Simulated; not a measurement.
Reactions of CH6FNSiTe (`NC([TeH])[SiH2]F`).

Program: an electronic-structure code. Geometries: PBE0-D4/def2-TZVP. ΔE: electronic, gas phase. CBS: MP2 limit from def2 TZ/QZ plus the TZ coupled-cluster correction, frozen cores. This one scheme is used for every species. Functionals use def2-TZVPP. B3LYP here is the variant with VWN-RPA as its local correlation; programs differ in this. def2 core potentials past Kr. For Ga, Ge, Te outer-core shells are correlated without core-valence functions, which leaves a few kJ/mol of doubt a bond. Scalar relativity is left out up to krypton. One conformer a species, not always the lowest.

```csv
reaction,CCSD(T)/CBS(def2) (kJ/mol)
`NC([TeH])[SiH2]F` + `[OH][GaH][F]` → `[OH][GaH][SiH2]F` + `NC(F)[TeH]`,166
`NC([TeH])[SiH2]F` + `BCS` → `BCS[SiH2]F` + `NC[TeH]`,-54
`NC([TeH])[SiH2]F` + `CO[SiH](O)F` → `CO[SiH](F)O[SiH2]F` + `NC[TeH]`,?
`NC([TeH])[SiH2]F` + `CC[SiH3]` → `CC[SiH2][TeH]` + `NC[SiH2]F`,-80
`NC([TeH])[SiH2]F` + propene → `C=CC[TeH]` + `NC[SiH2]F`,?
`NC([TeH])[SiH2]F` + `N=CS` → `N=C(S)[TeH]` + `NC[SiH2]F`,16
`NC([TeH])[SiH2]F` + `O[SiH2][SiH3]` → `O[SiH2][SiH2][SiH2]F` + `NC[TeH]`,?
`NC([TeH])[SiH2]F` + `N[SiH2][SiH3]` → `F[SiH2]N[SiH2][SiH3]` + `NC[TeH]`,-67
`NC([TeH])[SiH2]F` + `C=C(S)S` → `C=C(S)S[SiH2]F` + `NC[TeH]`,-50
`NC([TeH])[SiH2]F` + `[CH3][GeH3]` → `[CH3][GeH2][TeH]` + `NC[SiH2]F`,-83
```

(1) Fill in the missing values. (An estimate is asked.)

Largest T1 diagnostic: 0.015, for `[OH][GaH][F]`.

## Answers

(1) The calculation gave: `NC([TeH])[SiH2]F` + `CO[SiH](O)F` → `CO[SiH](F)O[SiH2]F` + `NC[TeH]`: -113.4 kJ/mol; `NC([TeH])[SiH2]F` + propene → `C=CC[TeH]` + `NC[SiH2]F`: +19.5 kJ/mol; `NC([TeH])[SiH2]F` + `O[SiH2][SiH3]` → `O[SiH2][SiH2][SiH2]F` + `NC[TeH]`: +14.8 kJ/mol.

Wall times of runs on species here (5 to 13 atoms): PBE0-D4/def2-TZVPP single point (24 runs), 1.2 to 7.5 s each on 2 to 4 threads, plus one NVIDIA H100 GPU for one of the runs; PBE0-D4/def2-TZVP vibrational analysis (16 runs), 38 s to 2.5 min each on 2 to 4 threads. They ran on various AMD EPYC, Arm Neoverse and Intel Xeon processors (where recorded). Some hosts and some GPUs were shared, so the times are rough. The program was a development build.
